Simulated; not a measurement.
The mendelevium ion Md+, configuration [Rn] 5f13 6f1 (not the ground configuration).

All-electron calculation, scalar-relativistic Kohn-Sham, LDA (Slater exchange, Perdew-Wang correlation), spin-polarised, spherical densities, finite nucleus; open shells are filled with parallel spins first (spin-orbit coupling, left out, can overturn this in heavy ions); Fermi nuclear charge, rms radius 5.89 fm (estimated from 0.836 A^(1/3) + 0.57 fm). Program: a radial shooting solver on a logarithmic mesh with Libxc functionals.

Energy parts (eV):
part                       energy
total                  -968475.49
kinetic                1189456.84
electron-nucleus      -2498006.51
Hartree                 354872.28
exchange-correlation    -14798.09

Orbitals (lengths in bohr, moments of r in powers of bohr; <r^-3> diverges for s and p1/2):
\begin{tabular}{lrrr}
orbital & occ. & eigenvalue (eV) & <r^-3> \\ \hline
1s up & 1 & -146116.3 & - \\
1s down & 1 & -146116.3 & - \\
2s up & 1 & -28361.73 & - \\
2s down & 1 & -28361.72 & - \\
2p up & 3 & -22703.89 & 71400 \\
2p down & 3 & -22703.88 & 71400 \\
3s up & 1 & -7374.297 & - \\
3s down & 1 & -7374.152 & - \\
3p up & 3 & -5836.446 & 17970 \\
3p down & 3 & -5836.294 & 17970 \\
3d up & 5 & -4687.896 & 1816 \\
3d down & 5 & -4687.772 & 1817 \\
4s up & 1 & -1982.121 & - \\
4s down & 1 & -1982.014 & - \\
4p up & 3 & -1481.696 & 4964 \\
4p down & 3 & -1481.597 & 4964 \\
4d up & 5 & -1044.373 & 465.4 \\
4d down & 5 & -1044.263 & 465.4 \\
4f up & 7 & -604.5915 & 107.7 \\
4f down & 7 & -604.4409 & 107.7 \\
5s up & 1 & -465.5354 & - \\
5s down & 1 & -465.1028 & - \\
5p up & 3 & -303.9353 & 1301 \\
5p down & 3 & -303.4085 & 1302 \\
5d up & 5 & -153.3335 & 102.4 \\
5d down & 5 & -152.7467 & 102.5 \\
5f up & 7 & -17.3502 & 12.33 \\
5f down & 6 & -16.8083 & 12.27 \\
6s up & 1 & -73.8386 & - \\
6s down & 1 & -73.3540 & - \\
6p up & 3 & -37.2035 & 188.5 \\
6p down & 3 & -36.8664 & 187.0 \\
6f up & 1 & -2.5785 & 0.03594 \\
6f down & 0 & -2.2129 & 0.03359 \\
\end{tabular}

The highest occupied level is 6f up at -2.579 eV. The electron density at the nucleus is 1.489e+07 e/bohr^3 (large components only). The density falls to 0.001 e/bohr^3 at r = 3.51 bohr. Summed over all electrons, <r^2> = 133.9 bohr^2, which gives a Langevin (diamagnetic) susceptibility term of -106 x 10^-6 cm^3/mol. Spin moment in Bohr magnetons: 2. The spin density at the nucleus is -3.76 e/bohr^3 (1s 0.00, 2s -1.12, 3s -4.63, 4s 3.25, 5s -15.08, 6s 13.82).

The run behind this took 0.35 s on one thread (processor not recorded).
